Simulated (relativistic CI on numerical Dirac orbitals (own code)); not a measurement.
Radial Dirac CI calculation of Al³⁺.

Command:

```sh
python run_levels.py task.json out
```

Input:

```
atom Al  Z=13  charge=3  electrons=10
nucleus A=27  rms_radius_fm=3.0610
hamiltonian dirac-coulomb  breit=on  qed=on  c_scale=1
orbitals kli  potential=per-configuration
slater_scale 1.2
correlation none
mixing on
grid step=0.0125 r_max=25.7
scf mixing=0.2 start=green max_iterations=150 tolerance=2e-08 node_fill=0.05
configurations
  [He] 2s2 2p6
  [He] 2s2 2p5 3s
  [He] 2s2 2p5 3p
end
```

Output:

```
SCF 1: [He] 2s2 2p6
 iter      energy (Ha)   residual   last orbital (Ha)
    1      -236.092390   1.45e+00     -8.13332
    2      -238.019168   1.07e+00     -7.04802
    3      -240.405528   1.04e-01     -4.34849
    4      -240.442188   7.93e-02     -4.64902
    5      -240.449125   4.87e-03     -4.44280
    6      -240.449206   1.42e-03     -4.45741
    7      -240.449206   1.42e-04     -4.45406
    8      -240.449206   8.13e-05     -4.45419
    9      -240.449207   2.13e-07     -4.45437
   10      -240.449207   2.96e-08     -4.45437
   11      -240.449207   7.70e-10     -4.45437
SCF 2: [He] 2s2 2p5 3s
 iter      energy (Ha)   residual   last orbital (Ha)
    1      -234.785357   1.30e+00     -2.17326
    2      -236.052485   9.61e-01     -2.00165
    3      -237.653765   6.32e-02     -1.60103
    4      -237.664255   4.31e-02     -1.61637
    5      -237.667006   1.14e-03     -1.57059
    6      -237.666998   7.93e-04     -1.57202
    7      -237.667000   5.06e-05     -1.57148
    8      -237.667000   1.52e-05     -1.57149
    9      -237.667000   2.48e-06     -1.57149
   10      -237.667000   5.09e-07     -1.57148
   11      -237.667000   1.35e-08     -1.57148
SCF 3: [He] 2s2 2p5 3p
 iter      energy (Ha)   residual   last orbital (Ha)
    1      -234.424955   1.32e+00     -1.86821
    2      -235.736342   9.74e-01     -1.68971
    3      -237.357894   6.79e-02     -1.30605
    4      -237.370681   3.34e-02     -1.31801
    5      -237.372856   1.13e-03     -1.27604
    6      -237.372815   5.78e-04     -1.27781
    7      -237.372815   5.80e-05     -1.27746
    8      -237.372815   3.52e-05     -1.27746
    9      -237.372816   2.13e-06     -1.27746
   10      -237.372816   4.77e-07     -1.27746
   11      -237.372816   1.13e-08     -1.27746
orbital energies (Ha): 1s -57.3521  2s -5.8915  2p1/2 -4.4707  2p3/2 -4.4544
configuration averages (Ha): Dirac-Coulomb, Breit, QED
  2p6                           -240.449207    0.042010    0.027371
  2p5 3s                        -237.667000    0.041004    0.027620
  2p5 3p                        -237.372816    0.040972    0.027500
levels: no., configuration, term, J, E (cm-1), weight
   1 2p6                    1S   0                0.0  1.00
   2 2p5 3s                 3P*  2           607193.5  1.00
   3 2p5 3s                 3P*  1           609124.0  0.96
   4 2p5 3s                 3P*  0           610591.4  1.00
   5 2p5 3s                 1P*  1           617149.0  0.96
   6 2p5 3p                 3S   1           661438.4  0.99
   7 2p5 3p                 3D   3           670291.6  1.00
   8 2p5 3p                 3D   2           671235.6  0.92
   9 2p5 3p                 3D   1           672501.4  0.94
  10 2p5 3p                 1D   2           676249.2  0.58
  11 2p5 3p                 1P   1           677437.7  0.63
  12 2p5 3p                 3P   2           678220.0  0.57
  13 2p5 3p                 3P   0           678754.1  1.00
  14 2p5 3p                 3P   1           679112.5  0.66
lowest total energy -240.379839 Ha
end: converged
```

Against the reference input this run has: SCF mixing 0.2, Slater scale 1.2. The reference run ends at -240.379839 Ha with Breit and QED terms.

With so few configurations and no correlation, terms lie too far apart (by 10 to 50 % or more near neutrality), their order can be wrong, and levels of other configurations are missing.

Run time about 0.083 s of CPU on one thread of Neoverse-V1 (shared host).
